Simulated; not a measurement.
The neon ion Ne3+, configuration [He] 2s2 2p2 3p1 (not the ground configuration).

Calculated with a radial shooting solver on a logarithmic mesh with Libxc functionals: Dirac Kohn-Sham, SOGGA, spin-unpolarised, spherical densities, finite nucleus; open shells fill j = l - 1/2 first; Fermi nuclear charge, rms radius 3.0055 fm.

Energy parts (eV):
total: -3304.875
kinetic: 3308.598
electron-nucleus: -7416.952
Hartree: 1057.162
exchange-correlation: -253.683

Orbitals (lengths in bohr, moments of r in powers of bohr):
| orbital | occ. | eigenvalue (eV) | <1/r> |
|---|---|---|---|
| 1s1/2 | 2 | -934.9087 | 9.624 |
| 2s1/2 | 2 | -117.3485 | 1.900 |
| 2p1/2 | 2 | -95.6323 | 1.814 |
| 2p3/2 | 0 | -95.4601 | 1.810 |
| 3p1/2 | 1 | -27.6859 | 0.5800 |
| 3p3/2 | 0 | -27.6603 | 0.5792 |

The highest occupied level is 3p1/2 at -27.686 eV. The configuration is held as typed, so some empty levels lie below it. The electron density at the nucleus is 657.9 e/bohr^3.

Time and hardware: the run behind this needed 0.06 s on one thread (processor not recorded).
